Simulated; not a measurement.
Which method gave which barrier?

Saddle point of CH₆GaNO, closed shell (CH₆GaNO ([CH3][NH][GaH][OH]) → CH₅N ([CH3][NH2]) + GaHO ([O][GaH]) (still joined by a long Ga–N bond); bonds formed: N2–H5; bonds broken: O4–H5; bonds weakened to dative contacts: Ga1–N2), PBE0-D4/def2-TZVP structure:

```xyz
10
angstrom
Ga -1.0040 0.2846 1.4756
N 0.5216 0.1016 0.1503
C 0.3890 -0.5488 -1.1465
O -0.8621 1.9175 0.9450
H 0.1017 1.2566 0.2516
H -1.6278 -0.8528 2.2996
H 1.4563 -0.0173 0.5235
H 1.1508 -0.2009 -1.8503
H 0.4608 -1.6382 -1.0759
H -0.5863 -0.3023 -1.5727
```

Computed with an electronic-structure code (basis: def2-TZVPP, with def2-QZVPP for the basis limit); correlated methods freeze the cores. Filled d shells of the heavier atoms are correlated. The def2 sets are not built for correlating such inner shells, so the correlated values are less sure here. Extrapolation: Hartree–Fock as exp(−7.88 √X), correlation as X^−2.97. Four methods, as single points on the PBE0-D4 structures, gave these electronic barriers from the start structure: 151.1, 170.2, 211.6, 259.6 kJ/mol.

Task: The methods were, in alphabetical order, BHLYP-D4, HF, PBE-D4, r2SCAN-D4. Which gave which? (A judgement: the text doesn't fix the answer.)

Result: Computed: PBE-D4 151.1; r2SCAN-D4 170.2; BHLYP-D4 211.6; HF 259.6 kJ/mol. For comparison, CCSD(T) at an estimated basis limit (MP2 extrapolated from triple and quadruple zeta, plus CCSD(T) − MP2 in triple zeta) gives 188.6 kJ/mol.

T1 diagnostic: at most 0.023.

Labels in which every atom is bracketed show which atoms are joined, not bond orders.

For scale, one of the runs: CCSD(T)/def2-TZVPP, 225 basis functions, launched by `dft run in.yaml --threads 4 --pin off --events-out ev --progress --plain --max-ram 9574MiB`. The run took 3.9 min on 4 CPU threads of an Intel Xeon (shared host), with 3.8 GiB of host memory at its peak.
